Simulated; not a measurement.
# Telling isomers of GeH4SSb− apart by their spectra

These gas-phase data were calculated for one isomer of GeH4SSb− at B3LYP-D3(BJ)/def2-SVPD (harmonic, unscaled wavenumbers; equilibrium rotational constants with average atomic masses):

- rotational constants: 3.928, 1.139, 0.902 GHz
- all wavenumbers above 1500 cm⁻¹: 2045, 2030, 1974, 1719

Candidates:

(1) `[S-][SbH][GeH3]`, a singlet
(2) `[SH][SbH][GeH2-]`, a singlet
(3) `[SH][GeH2][SbH-]`, a singlet

Task: Which candidate do the data belong to?

Result: Candidate (1). No mode falls between 2500 and 2800 cm⁻¹, where the S–H stretch of (2), (3) would stand.

The same quantities for all candidates:

```tsv
	rotational constants (GHz)	wavenumbers above 1500 cm⁻¹	E above the lowest, B3LYP-D3(BJ)/def2-SVPD (kcal/mol)
(1)	3.928, 1.139, 0.902	2045, 2030, 1974, 1719	2.6
(2)	3.256, 1.148, 0.8656	2634, 1828, 1777, 1759	6.3
(3)	6.108, 0.8886, 0.7903	2669, 2003, 1998, 1829	0.0
```

Harmonic stretches to hydrogen usually lie a few per cent above observed fundamentals. Each candidate is one conformer. Atoms past krypton carry core potentials. Programs: an electronic-structure code.

Cost: 6 timed runs behind this (inputs of 7 atoms) needed 41 s to 2.5 min of wall time each (median 1.7 min), on 2 threads of Arm Neoverse V1. Launch command: `dft run input.yaml --threads 2 --pin off --max-ram 4350MiB --events-out events.jsonl --progress --plain --runs-dir runs`. The hosts were shared with other jobs. The program was a development build.
